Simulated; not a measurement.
An input meant for Cr(OAc)3 (C₆H₉CrO₆) (charge 0, quartet).

```yaml
crystal:
  periodic: [false, false, false]
  atoms:
    - {symbol: Cr, position_ang: [-0.014560, -0.013378, 0.015279]}
    - {symbol: O, position_ang: [0.434484, -0.041825, 1.981732]}
    - {symbol: C, position_ang: [1.679423, -0.036947, 1.667105]}
    - {symbol: C, position_ang: [2.749624, -0.010981, 2.714672]}
    - {symbol: O, position_ang: [1.963990, -0.027691, 0.415138]}
    - {symbol: H, position_ang: [2.418738, -0.566271, 3.611614]}
    - {symbol: H, position_ang: [2.929573, 1.042509, 3.013607]}
    - {symbol: H, position_ang: [3.692080, -0.425437, 2.313735]}
    - {symbol: O, position_ang: [-1.982019, 0.430728, 0.047553]}
    - {symbol: C, position_ang: [-1.670599, 1.676472, 0.039719]}
    - {symbol: C, position_ang: [-2.721095, 2.743756, 0.012302]}
    - {symbol: O, position_ang: [-0.419393, 1.964235, 0.028432]}
    - {symbol: H, position_ang: [-3.613855, 2.414377, 0.575244]}
    - {symbol: H, position_ang: [-3.027102, 2.914820, -1.040638]}
    - {symbol: H, position_ang: [-2.320476, 3.690288, 0.417592]}
    - {symbol: O, position_ang: [-0.044258, -1.981031, -0.427955]}
    - {symbol: C, position_ang: [-0.040970, -1.670093, -1.673856]}
    - {symbol: C, position_ang: [-0.015811, -2.721118, -2.740661]}
    - {symbol: O, position_ang: [-0.032612, -0.419022, -1.962180]}
    - {symbol: H, position_ang: [-0.587715, -3.609171, -2.413787]}
    - {symbol: H, position_ang: [1.035456, -3.036276, -2.905124]}
    - {symbol: H, position_ang: [-0.412904, -2.317953, -3.689523]}
basis:
  gaussian: {orbitals: aug-cc-pVDZ, fitting: {mean_field: def2-universal-jkfit}}
magnetization: {spin_polarized: true, initial_magnetization: 3}
hamiltonian: {xc: {name: HF}}
correlation: {active_space: {window: {electrons: 40, orbitals: 30}}}
output: {forces: true}
```

```sh
$ dft run in.yaml --threads 2 --pin off --events-out ev --progress --plain --max-ram 22528MiB --backend cuda --devices 0, --max-vram 18GiB
```

Problem. Predict how the program answers.

Solution. The input was rejected before any iteration.
```
Error: invalid value for `correlation.active_space`: it starts from restricted Hartree–Fock orbitals; set hamiltonian.xc: hf without magnetization.spin_polarized
```

The run behind this (22 atoms in its input) lasted 0.05 s of wall time on one NVIDIA H100 GPU, with 2 threads of AMD EPYC 7R13. The host and GPU were shared, so the time is rough. The program was a development build.
